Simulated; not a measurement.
A set of 12 reactions (substitution), with CCSD(T)/CBS values in kJ/mol:

```tsv
reaction	ΔE
`CC(C)(C)[SiH3]` + `CN[SiH3]` → `CN(C)[SiH3]` + `CC(C)[SiH3]`	32.5
`CC(=O)CC(C)C` + `C#CN` → `C#CNC(C)=O` + `CC(C)C`	-30.8
`C[O][Mo]([NH2])(=[O])=[O]` + `[SH][Zn][Cl]` → `C[S][Zn][Cl]` + `[NH2][Mo](=[O])(=[O])[OH]`	-21.3
`CC(=O)CC(C)C` + `C=NC(=N)O` → `C=N/C(O)=N\C` + `CCCC(C)=O`	39.6
`CC(=O)CC(C)C` + `O[Si]F` → `CC(C)O[Si]F` + `CC(C)=O`	32.0
`CC1=CC(C)=[O+][B-](O)(Cl)O1` + `[OH][Sn][OH]` → `CC1=CC(C)=[O+][Sn-]([OH])[O]1` + `OB(O)Cl`	-70.7
`CC(=O)CC(C)C` + `C[O][In]([OH])[SH]` → `C[O][In]([SH])[O]C(C)C` + `CC(C)=O`	32.0
`CC(C)(C)[SiH3]` + `NB(F)S` → `CNB(F)S` + `CC(C)[SiH3]`	38.0
`CC(C)(C)[SiH3]` + `C[O][Sn]([OH])([F])[F]` → `C[O][Sn]([F])([F])[O]C` + `CC(C)[SiH3]`	66.2
`FC[CH2][SnH3]` + `CCO` → `CCOCCF` + `[SnH4]`	58.9
`FC[CH2][SnH3]` + `O[SiH2]O` → `O[SiH2]OCF` + `[CH3][SnH3]`	23.5
`CC(=O)CC(C)C` + `COCO` → `COCOC(C)=O` + `CC(C)C`	-38.0
```

Isolated molecules relaxed with PBE0-D4/def2-TZVP; ΔE leaves out vibrations. CBS: MP2 limit from def2 TZ/QZ plus the TZ coupled-cluster correction, frozen cores. This one scheme is used for every species. DFT in def2-TZVPP. B3LYP here is the variant with VWN-RPA as its local correlation; programs differ in this. Elements past krypton have def2 core potentials. For In, Mo, Sn outer-core shells are correlated without core-valence functions, which leaves a few kJ/mol of doubt a bond. Scalar relativity is left out up to krypton. One conformer a species, not always the lowest.

Problem. Give the mean, mean absolute and largest difference (level minus CCSD(T)/CBS, kJ/mol) for: PBE-D4, r2SCAN-D4, PBE0-D4, B3LYP-D4, PBE, r2SCAN, PBE0, B3LYP, MP2/def2-TZVPP, SCS-MP2/def2-TZVPP, CCSD(T)/def2-TZVPP, SCS-MP2/def2-QZVPP, MP2/CBS(def2), CCSD/CBS(def2). (An estimate is asked.)

Solution. The calculation gave: 
```
             level   mean  mean absolute  largest
            PBE-D4   -5.5            6.0     -9.9
         r2SCAN-D4   -5.3            5.8    -12.3
           PBE0-D4   -3.9            4.3     -9.4
          B3LYP-D4   -7.7            8.5    -12.7
               PBE   -7.0            7.5    -12.5
            r2SCAN   -5.8            6.2    -12.8
              PBE0   -5.2            5.7    -10.0
             B3LYP  -10.0           10.7    -17.5
    MP2/def2-TZVPP    2.1            3.3      7.9
SCS-MP2/def2-TZVPP   -1.4            2.3     -5.6
CCSD(T)/def2-TZVPP   -1.0            2.3     -8.0
SCS-MP2/def2-QZVPP   -0.8            1.4     -3.6
     MP2/CBS(def2)    3.1            4.5      9.9
    CCSD/CBS(def2)   -0.7            1.2     -2.5
```

The largest T1 diagnostic in the set is 0.025, for `[NH2][Mo](=[O])(=[O])[OH]` (customary mark 0.02).

CCSD(T)/CBS is a level of theory with its own doubt, and the functionals carry their triple-zeta basis error, so these figures describe this set and don't rank the functionals.

Wall-clock times of runs on species here (4 to 19 atoms): PBE-D4/def2-TZVPP single point (37 runs), 0.6 to 15 s each on 2 to 8 threads, plus one NVIDIA H100 GPU for 7 of the runs; r2SCAN-D4/def2-TZVPP single point (37 runs), 0.95 to 17 s each on 2 to 8 threads, plus one NVIDIA H100 GPU for 7 of the runs; B3LYP-D4/def2-TZVPP single point (37 runs), 0.75 to 14 s each on 2 to 8 threads, plus one NVIDIA H100 GPU for 7 of the runs; MP2/def2-QZVPP single point (30 runs), 4.2 to 83 s each on 2 to 8 threads, plus one NVIDIA H100 GPU for 9 of the runs; PBE0-D4/def2-TZVP relaxation (37 runs), 2.6 s to 3.3 min each on 2 to 8 threads, plus one NVIDIA H100 GPU for 9 of the runs; PBE0-D4/def2-TZVP vibrational analysis (23 runs), 15 s to 4 min each on 2 to 8 threads, plus one NVIDIA H100 GPU for 2 of the runs. They ran on various AMD EPYC, Arm Neoverse and Intel Xeon processors (where recorded). Some hosts and some GPUs were shared, and the program was a development build.
